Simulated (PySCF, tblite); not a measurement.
Isomers of C4H13ClOSi2. All values are computed: GFN2-xTB (tblite) harmonic vibrations without scaling, gas phase. This tight-binding method is rough: wavenumbers can miss measured ones by several per cent, in bad cases by 10 to 20. Modes of hydrogen on silicon can be 10 to 20 % off. One conformer each.

Electronic energies: PBE0/pcSseg-1 single points on the GFN2-xTB geometries (PySCF, gas phase).

```json
{"SMILES": "CC[C@@H]([SiH2]Cl)[SiH2]OC", "electronic energy, lowest = 0 (kJ/mol)": "48.2"}
{"SMILES": "CO[SiH2]CC[Si@H](C)Cl", "electronic energy, lowest = 0 (kJ/mol)": "6.9"}
{"SMILES": "C[SiH2]C(C)(C)O[SiH2]Cl", "electronic energy, lowest = 0 (kJ/mol)": "37.6"}
{"SMILES": "CO[Si@H](CCl)CC[SiH3]", "electronic energy, lowest = 0 (kJ/mol)": "178.0"}
{"SMILES": "CCO[Si@H](CCl)[SiH2]C", "electronic energy, lowest = 0 (kJ/mol)": "151.1"}
{"SMILES": "CO[Si@@]([SiH3])(Cl)C(C)C", "electronic energy, lowest = 0 (kJ/mol)": "23.0"}
{"SMILES": "CC[Si@@](Cl)(OC)[SiH2]C", "electronic energy, lowest = 0 (kJ/mol)": "0.0"}
```

Task: How do GFN2-xTB zero-point energies change the relative energies?

Result: 
```
                    SMILES  ZPE (kJ/mol)  of it from modes above 1550 cm⁻¹  electronic (kJ/mol)  with ZPE, lowest = 0 (kJ/mol)  lowest mode (cm⁻¹)  rings
   CC[Si@@](Cl)(OC)[SiH2]C         424.0                             223.3                  0.0                            0.0                  29      0
     CO[SiH2]CC[Si@H](C)Cl         419.0                             218.6                  6.9                            1.8                  25      0
 CO[Si@@]([SiH3])(Cl)C(C)C         421.0                             219.3                 23.0                           20.0                  19      0
   C[SiH2]C(C)(C)O[SiH2]Cl         413.7                             216.8                 37.6                           27.2                  25      0
CC[C@@H]([SiH2]Cl)[SiH2]OC         417.9                             214.3                 48.2                           42.2                  39      0
     CCO[Si@H](CCl)[SiH2]C         416.1                             218.9                151.1                          143.2                 10i      0
     CO[Si@H](CCl)CC[SiH3]         411.2                             213.9                178.0                          165.1                  31      0
```

The zero-point energies span 12.8 kJ/mol, from `CO[Si@H](CCl)CC[SiH3]` to `CC[Si@@](Cl)(OC)[SiH2]C`. Slightly imaginary modes are left out of the zero-point energy: `CCO[Si@H](CCl)[SiH2]C` 10.0i cm⁻¹. The order is unchanged.

Task: And how do the electronic energies of GFN2-xTB itself compare?

Result: `CC[Si@@](Cl)(OC)[SiH2]C` 95.5; `CO[SiH2]CC[Si@H](C)Cl` 64.5; `CO[Si@@]([SiH3])(Cl)C(C)C` 71.6; `C[SiH2]C(C)(C)O[SiH2]Cl` 0.0; `CC[C@@H]([SiH2]Cl)[SiH2]OC` 37.9; `CCO[Si@H](CCl)[SiH2]C` 208.6; `CO[Si@H](CCl)CC[SiH3]` 210.9 kJ/mol, lowest = 0. Against the energies above, taken from the same isomer `CC[Si@@](Cl)(OC)[SiH2]C`, the largest difference is 133.1 kJ/mol.

Task: What do entropy and thermal enthalpy add at 298.15 K and 1 bar (rigid rotor, harmonic oscillator, one conformer each)?

Result: 
```
                    SMILES  point group  symmetry number  S (J/(mol K))  H − H(0) (kJ/mol)  ZPE + H − H(0) − TS (kJ/mol)
   CC[Si@@](Cl)(OC)[SiH2]C           C1                1          510.3              39.81                         311.7
CC[C@@H]([SiH2]Cl)[SiH2]OC           C1                1          483.0              36.66                         310.6
     CO[Si@H](CCl)CC[SiH3]           C1                1          500.4              37.92                         299.9
```

Not tabulated: `CO[SiH2]CC[Si@H](C)Cl` (lowest mode only 25 cm⁻¹); `CO[Si@@]([SiH3])(Cl)C(C)C` (lowest mode only 19 cm⁻¹); `C[SiH2]C(C)(C)O[SiH2]Cl` (lowest mode only 25 cm⁻¹); `CCO[Si@H](CCl)[SiH2]C` (lowest mode only 10i cm⁻¹).

Wall-clock times with 21 atoms in the input: PBE0/pcSseg-1 NMR shielding in PySCF (7 runs), 71 s to 1.7 min each. They ran on one thread of AMD EPYC 7R43 or Arm Neoverse N1. The times give a sense of scale. The hosts were shared with other jobs.
